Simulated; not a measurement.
Calculated with an electronic-structure code (gas phase, PBE0-D4/def2-TZVP geometries, no zero-point term in ΔE). CCSD(T)/CBS is the MP2 limit (def2-TZVPP, def2-QZVPP) plus CCSD(T) − MP2 in def2-TZVPP, frozen cores. This one scheme is used for every species. Functionals use def2-TZVPP. For Ga outer-core shells are correlated without core-valence functions, which leaves a few kJ/mol of doubt a bond. Scalar relativity is left out up to krypton. One conformer a species, not always the lowest.

Reaction (formal exchange of groups at a C–Ga bond): `O=[C](O)[GaH2]` + `O=CO` → `O=C(O)C(=O)O` + `[GaH3]`

`O=[C](O)[GaH2]`:

```xyz
7

O     1.422   -0.999    0.143
C     0.590   -0.144    0.314
O     0.708    0.784    1.280
Ga   -1.039   -0.066   -0.855
H     1.542    0.607    1.750
H    -0.942    0.732   -2.194
H    -2.282   -0.914   -0.438
```

`O=CO`:

Cartesian coordinates in Å:
```
O 0.343 -0.579 1.153
C -0.233 0.076 0.338
O 0.114 0.183 -0.947
H -1.129 0.682 0.533
H 0.904 -0.362 -1.078
```

`O=C(O)C(=O)O`:

Cartesian coordinates in Å:
```
O 1.086 0.656 -1.199
C 0.625 0.430 -0.120
O 1.108 0.875 1.035
C -0.626 -0.429 0.120
O -1.090 -0.650 1.198
O -1.105 -0.879 -1.034
H 1.890 1.407 0.826
H -1.888 -1.410 -0.826
```

`[GaH3]`:

Z-matrix (Å, degrees):
```
Ga
H 1 1.568
H 1 1.568 2 120.0
H 1 1.568 2 120.0 3 -179.9
```

```
          level  ΔE (kcal/mol)  difference from CCSD(T)/CBS
        BLYP-D4            9.9                          0.5
     r2SCAN0-D4            6.5                         -2.9
   CAM-B3LYP-D4            7.6                         -1.8
        ωB97X-V            7.1                         -2.3
         revPBE            9.9                          0.5
           PBE0            7.6                         -1.8
        r2SCAN0            6.6                         -2.8
   MP2/def2-SVP            3.8                         -5.6
CCSD/def2-TZVPP            8.3                         -1.1
 MP2/def2-QZVPP            9.1                         -0.3
    CCSD(T)/CBS            9.4                            0
```

Largest T1 diagnostic among the species: 0.017.

Leaving LDA and LC-ωPBE aside and taking each functional with its dispersion term where it has one, the values, not all of them listed here, spread over 5.6 kcal/mol, from B97M-V to BLYP-D4. LDA lies −3.1 kcal/mol from PBE without D4. In def2-TZVPP, CCSD(T) changes the Hartree–Fock value by +1.3 kcal/mol (the triples alone add +0.0 kcal/mol) and MP2 changes it by +1.5 kcal/mol. From BLYP to BHLYP (50 % exact exchange), in def2-TZVPP and without D4, ΔE moves by −2.8 kcal/mol.

CCSD(T)/CBS has its own doubt, a few kJ/mol and more with outer-core shells, so smaller differences from it don't rank the levels.

Wall times of runs on species here (4 to 8 atoms): BLYP-D4/def2-TZVPP single point (4 runs), 0.7 to 3.9 s each on 2 to 4 threads; CAM-B3LYP-D4/def2-TZVPP single point (4 runs), 0.8 to 5 s each on 2 to 4 threads; CCSD(T)/def2-SVP single point (4 runs), 0.65 to 7 s each on 2 to 4 threads; B97M-V/def2-TZVPP single point (4 runs), 2.4 to 9.5 s each on 2 to 4 threads; MP2/def2-QZVPP single point (2 runs), 14 to 29 s each on 2 to 4 threads; CCSD(T)/def2-QZVPP single point (2 runs), 29 s to 8 min each on 2 threads. They ran on various AMD EPYC, Arm Neoverse and Intel Xeon processors (where recorded). Some hosts were shared, so the times are rough. The program was a development build.
